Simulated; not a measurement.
# Relative stability

The two ends of one reaction step of CH5ClGeO, singlet (PBE0-D4/def2-TZVP).

A:

Ge1  (-0.291, -0.675, 1.146)
Cl2  (1.436, 0.194, 2.101)
O3  (-0.020, -0.694, -0.594)
C4  (0.154, 0.527, -1.279)
H5  (1.073, 1.037, -0.970)
H6  (-0.407, -2.136, 1.572)
H7  (-1.477, 0.236, 1.495)
H8  (-0.692, 1.209, -1.127)
H9  (0.225, 0.302, -2.345)
(Å)

B:

```xyz
9
angstrom
Ge -0.7881 -0.7176 0.5586
Cl 2.5050 1.2974 1.1510
O -1.3650 -0.5330 -1.1622
C -0.1735 0.2187 -0.9956
H 1.4485 0.7646 0.6272
H -0.3033 -2.1303 0.8594
H -1.7193 -0.0429 1.5579
H -0.2965 1.3009 -1.0543
H 0.6922 -0.1577 -1.5421
```

Program: an electronic-structure code. Basis: def2-TZVPP. Cores are frozen in the correlated methods. Filled d shells of the heavier atoms are correlated. The def2 sets are not built for correlating such inner shells, so the correlated values are less sure here. B3LYP uses VWN-RPA correlation.

Task: Which structure is lower at CCSD(T), and by how much? (To be estimated.)

Result: The calculation gives: A, by 257.4 kJ/mol (electronic energy, against the other). By their contacts, A is CH₅ClGeO ([CH3][O][GeH2][Cl]) and B is a complex of CH₄GeO ([CH2]1[O][GeH2]1) + HCl.

All methods give the same order:

```csv
method,E(B) − E(A) (kJ/mol)
SPW92,240.2
PBE-D4,235.7
BLYP-D4,242.6
r2SCAN-D4,254.1
B97M-V,259.4
PBE0-D4,257.1
B3LYP-D4,260.0
r2SCAN0-D4,268.4
BHLYP-D4,286.7
CAM-B3LYP-D4,269.2
wB97X-V,269.1
wB97M-V,263.2
B2PLYP,260.1
PBE-QIDH,268.7
RPA on PBE,248.4
HF,313.7
MP2,259.1
CCSD,266.3
CCSD(T),257.4
```

No T1 diagnostic of these runs exceeds 0.014.

Labels in which every atom is bracketed show which atoms are joined, not bond orders.

For scale, one of the runs: CCSD(T)/def2-TZVPP, 222 basis functions (an equivalent command: `dft run in.yaml --threads 4`). The run took 2.1 min on 4 CPU threads (shared host), with 3.5 GiB of host memory at its peak.
